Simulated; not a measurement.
Reactions of C$_{2}$H$_{8}$BN, SMILES `CB(C)N`.

Gas-phase electronic energies from the program, PBE0-D4/def2-TZVP geometries. CCSD(T)/CBS adds triple-zeta CCSD(T) − MP2 to the extrapolated MP2 energy (def2 sets, frozen cores). This one scheme is used for every species, atoms too. DFT in def2-TZVPP. B3LYP here is the variant with VWN-RPA as its local correlation; programs differ in this. No spin–orbit coupling; open shells (•) take unrestricted orbitals. Spin–orbit coupling would lower the free atoms: a little for F. def2 core potentials past Kr. Bonds to Ge, Hf, Te are less sure, by a few kJ/mol each and by 10 to 20 or more in all where they break to atoms, as the def2 sets lack core-valence functions. Scalar relativity is left out up to krypton. Each species was taken in one conformer, which may not be the lowest.

```json
{"reaction": "`CB(C)N` + F• → `[CH2]B(C)N`• + H–F", "B3LYP-D4 (kJ/mol)": "-152", "PBE0-D4 (kJ/mol)": "-147", "MP2/CBS(def2) (kJ/mol)": "-175", "PBE-D4 (kJ/mol)": "-168"}
{"reaction": "`CB(C)N` + `[NH2][Hf]([F])([F])[F]` → `C[NH][Hf]([F])([F])[F]` + `CBN`", "B3LYP-D4 (kJ/mol)": "79", "PBE0-D4 (kJ/mol)": "82", "MP2/CBS(def2) (kJ/mol)": "86", "PBE-D4 (kJ/mol)": "80"}
{"reaction": "`CB(C)N` + GeH₄ → `C[B](C)[GeH3]` + NH₃", "B3LYP-D4 (kJ/mol)": "144", "PBE0-D4 (kJ/mol)": "139", "MP2/CBS(def2) (kJ/mol)": "139", "PBE-D4 (kJ/mol)": "136"}
{"reaction": "`CB(C)N` + `FC(F)(F)[TeH]` → `C[Te]C(F)(F)F` + `CBN`", "B3LYP-D4 (kJ/mol)": "27", "PBE0-D4 (kJ/mol)": "30", "MP2/CBS(def2) (kJ/mol)": "20", "PBE-D4 (kJ/mol)": "28"}
{"reaction": "`CB(C)N` + `N[SiH3]` → `CB(C)N[SiH3]` + NH₃", "B3LYP-D4 (kJ/mol)": "3", "PBE0-D4 (kJ/mol)": "4", "MP2/CBS(def2) (kJ/mol)": "1", "PBE-D4 (kJ/mol)": "4"}
{"reaction": "`CB(C)N` + CH₃OH → dimethyl ether + `CBN`", "B3LYP-D4 (kJ/mol)": "75", "PBE0-D4 (kJ/mol)": "81", "MP2/CBS(def2) (kJ/mol)": "88", "PBE-D4 (kJ/mol)": "78"}
{"reaction": "`CB(C)N` + `[SiH3]BO[SiH3]` → `C[SiH2]BO[SiH3]` + `CBN`", "B3LYP-D4 (kJ/mol)": "7", "PBE0-D4 (kJ/mol)": "7", "MP2/CBS(def2) (kJ/mol)": "5", "PBE-D4 (kJ/mol)": "7"}
{"reaction": "`CB(C)N` + H₂O → `CB(C)O` + NH₃", "B3LYP-D4 (kJ/mol)": "-10", "PBE0-D4 (kJ/mol)": "-8", "MP2/CBS(def2) (kJ/mol)": "-6", "PBE-D4 (kJ/mol)": "-9"}
{"reaction": "`CB(C)N` + `[SiH3]`• → `[CH2]B(C)N`• + SiH₄", "B3LYP-D4 (kJ/mol)": "28", "PBE0-D4 (kJ/mol)": "38", "MP2/CBS(def2) (kJ/mol)": "42", "PBE-D4 (kJ/mol)": "40"}
```

**Question.** Give the CCSD(T)/CBS values in the same order. (Estimate.)

**Answer.** The program gave: -157, 83, 137, 23, 1, 83, 6, -8, 32 kJ/mol.

Largest T1 diagnostic: 0.016, for `[NH2][Hf]([F])([F])[F]`.

Wall times of runs on species here (2 to 15 atoms): PBE-D4/def2-TZVPP single point (21 runs), 0.2 to 4.1 s each; PBE0-D4/def2-TZVPP single point (21 runs), 0.15 to 4.3 s each; B3LYP-D4/def2-TZVPP single point (21 runs), 0.25 to 9 s each; PBE0-D4/def2-TZVP relaxation (21 runs), 0.76 s to 2 min each; CCSD(T)/def2-TZVPP single point (21 runs), 0.25 s to 16 min each; PBE0-D4/def2-TZVP vibrational analysis (20 runs), 0.8 s to 4.8 min each. They ran on 2 to 4 threads of various AMD EPYC and Arm Neoverse processors (where recorded). Some hosts were shared with other jobs. The program was a development build.
